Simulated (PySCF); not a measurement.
Trends in electronic spectra. Computed with TDDFT B3LYP/def2-SVPD, vertical, gas phase, core orbitals frozen in the response (PySCF 2.14.0, density-fitted response routines). Geometries: GFN2-xTB; one conformer of each isolated species. Triplets are in the Tamm–Dancoff approximation.

Task: Rank by computed S1–T1 gap, lowest first.
A. `C=CS[SiH2]N[SiH3]`
B. `C[C@]1(C(F)(F)F)CCO1`
C. `C1C([Si@]2(O)C=CO2)C1`
D. `COC1(C(F)(F)F)CC1`
E. `C/C=C/OC(F)(F)CF`

Result: D (0.09 eV), B (0.25 eV), A (1.16 eV), C (1.45 eV), E (2.12 eV).

```csv
SMILES,S1−T1 (eV),S1 (eV),T1 (eV),S1 mainly,T1 mainly,f(S1)
COC1(C(F)(F)F)CC1,0.09,7.35,7.26,H→L (98%),H→L (97%),0.006
C[C@]1(C(F)(F)F)CCO1,0.25,7.12,6.87,H→L (88%),H→L+1 (45%),0.002
C=CS[SiH2]N[SiH3],1.16,5.05,3.89,H→L (95%),H→L (59%),0.053
O[Si@@]1(C2CC2)C=CO1,1.45,5.28,3.83,H→L (93%),H→L (72%),0.029
C/C=C/OC(F)(F)CF,2.12,6.53,4.41,H→L+1 (97%),H→L (95%),0.006
```

H and L stand for HOMO and LUMO. For `C[C@]1(C(F)(F)F)CCO1` and `C/C=C/OC(F)(F)CF` the leading configurations of S1 and T1 differ. Singlets come from full response and triplets from the Tamm–Dancoff approximation.

Without π bonds the low states are Rydberg-like; a valence basis with one diffuse set may place them up to an eV too high.

Time and hardware: 5 timed runs behind this (TDDFT B3LYP/def2-SVPD; inputs of 15 to 16 atoms) took 37 s to 1.8 min of wall time each (median 1.7 min), on one thread of Arm Neoverse N1 or Arm Neoverse V1. The hosts were shared with other jobs.
